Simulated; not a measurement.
Species: Gd XXXII. Configuration: [Ar] 3d10 4s2 4p3 (the NIST ground configuration). Method: scalar-relativistic Kohn-Sham, r2SCAN, spin-polarised, spherical densities, finite nucleus; open shells are filled with parallel spins first (spin-orbit coupling, left out, can overturn this in heavy ions); meta-GGA in the generalised Kohn-Sham scheme; Fermi nuclear charge, rms radius 5.1569 fm; computed with a radial shooting solver on a logarithmic mesh with Libxc functionals.

Radial electron density D(r) = 4 pi r^2 rho(r):

| r (bohr) | D(r) (e/bohr) | spin D(r) |
|---|---|---|
| 0.001624 | 8.988 | 0.0000907 |
| 0.001831 | 10.82 | 0.000155 |
| 0.002064 | 12.98 | 0.000257 |
| 0.002327 | 15.52 | 0.000415 |
| 0.002624 | 18.47 | 0.000659 |
| 0.002958 | 21.87 | 0.00103 |
| 0.003336 | 25.76 | 0.00160 |
| 0.003761 | 30.15 | 0.00247 |
| 0.004274 | 35.40 | 0.00387 |
| 0.004819 | 40.80 | 0.00588 |
| 0.005434 | 46.62 | 0.00886 |
| 0.006127 | 52.75 | 0.0133 |
| 0.006908 | 59.02 | 0.0198 |
| 0.007788 | 65.23 | 0.0292 |
| 0.008781 | 71.11 | 0.0429 |
| 0.009901 | 76.36 | 0.0625 |
| 0.01116 | 80.66 | 0.0902 |
| 0.01269 | 83.86 | 0.132 |
| 0.01431 | 85.34 | 0.186 |
| 0.01613 | 85.26 | 0.258 |
| 0.01819 | 83.76 | 0.353 |
| 0.0205 | 81.23 | 0.474 |
| 0.02312 | 78.33 | 0.623 |
| 0.02607 | 75.96 | 0.798 |
| 0.02939 | 75.08 | 0.992 |
| 0.03314 | 76.55 | 1.19 |
| 0.03766 | 81.20 | 1.38 |
| 0.04246 | 88.22 | 1.50 |
| 0.04788 | 96.76 | 1.52 |
| 0.05398 | 105.0 | 1.42 |
| 0.06086 | 110.8 | 1.17 |
| 0.06862 | 112.3 | 0.796 |
| 0.07737 | 108.6 | 0.382 |
| 0.08724 | 100.7 | 0.0605 |
| 0.09836 | 91.02 | -0.00434 |
| 0.1118 | 82.69 | 0.358 |
| 0.126 | 79.90 | 1.12 |
| 0.1421 | 82.86 | 2.10 |
| 0.1602 | 89.38 | 2.92 |
| 0.1807 | 94.87 | 3.17 |
| 0.2037 | 94.53 | 2.60 |
| 0.2297 | 85.84 | 1.40 |
| 0.259 | 70.15 | 0.249 |
| 0.292 | 51.90 | 0.0156 |
| 0.3318 | 35.33 | 1.42 |
| 0.3741 | 25.53 | 4.03 |
| 0.4218 | 20.64 | 6.78 |
| 0.4756 | 17.89 | 8.37 |
| 0.5363 | 14.75 | 8.10 |
| 0.6046 | 10.57 | 6.26 |
| 0.6817 | 6.275 | 3.89 |
| 0.7686 | 2.995 | 1.92 |
| 0.8667 | 1.124 | 0.741 |
| 0.985 | 0.2952 | 0.201 |
| 1.111 | 0.06244 | 0.0437 |
| 1.252 | 0.009581 | 0.00692 |
| 1.412 | 0.001030 | 0.000768 |

D(r) has 3 maxima, at r = 0.0151, 0.0670, 0.191 bohr, and minima at 0.0292, 0.126 bohr, inside which lie 1.95, 11.12 electrons.

Cost: the calculation behind this needed 0.12 s of wall time on one thread (processor not recorded).
